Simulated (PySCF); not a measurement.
Spinor energies of Po⁶²⁺ (polonium, charge +62)

Start: [Ar] 3d4; 3d3/2 filled at m_j = -3/2, -1/2, +1/2, +3/2. Calculated with PySCF 2.14 in an uncontracted even-tempered set (15 s from 20 bohr⁻², ratio 2.8; 13 p from 26 bohr⁻², ratio 2.8; 8 d from 26 bohr⁻², ratio 2.8; 3 f from 84 bohr⁻², ratio 3): generalised Hartree-Fock with the X2C-1e Hamiltonian and a Gaussian nucleus; one run each with spin-orbit coupling (SO) switched off, then screened by Boettger's factors.

| spinor shell | electrons | ε, spin-free (eV) | ε, screened SO (eV) | weight of nominal j (screened SO) | rms radius, screened SO (bohr) |
| --- | --- | --- | --- | --- | --- |
| 1s1/2 | 2 | -98155.9 | -98101.0 | 1.000 | 0.0175 |
| 2s1/2 | 2 | -21447.7 | -21425.4 | 1.000 | 0.0702 |
| 2p1/2 | 2 | -18976.2 | -20787.6 | 1.000 | 0.0592 |
| 2p3/2 | 4 | -18976.2 | -18272.9 | 1.000 | 0.0674 |
| 3s1/2 | 2 | -8120.6 | -8113.3 | 1.000 | 0.174 |
| 3p1/2 | 2 | -7389.5 | -7866.2 | 1.000 | 0.164 |
| 3p3/2 | 4 | -7389.5 | -7199.1 | 1.000 | 0.180 |
| 3d3/2 | 4 | -6800.7 | -6864.1 | 1.000 | 0.153 |

| quantity | spin-free | screened SO |
| --- | --- | --- |
| E (hartree) | -18264.07036 | -18318.00182 |
| M_J | 0 | 0 |
| ⟨J²⟩ | 4.000 | 0.000 |
| ⟨L²⟩ | 6.000 | 2.504 |
| ⟨S²⟩ | 6.000 | 2.504 |

Breit and QED terms are absent; they matter most for the inner s and p1/2 levels.

Densities and radii are taken from the X2C orbitals without a picture-change correction, which distorts them close to the nucleus.

Without spin-orbit coupling the j labels of p, d and f shells carry no meaning; the spin-free column gives the mean over the occupied spinors of each nl shell, and its ⟨J²⟩ belongs to a mixture of degenerate components.

Timing: of two timed runs behind this, the shorter took 3.2 s of wall time and the longer 8.1 s, on one thread of Intel Xeon 6975P-C. The hosts were shared, so the times are rough. Work shared with other runs, such as the integrals, isn't counted.
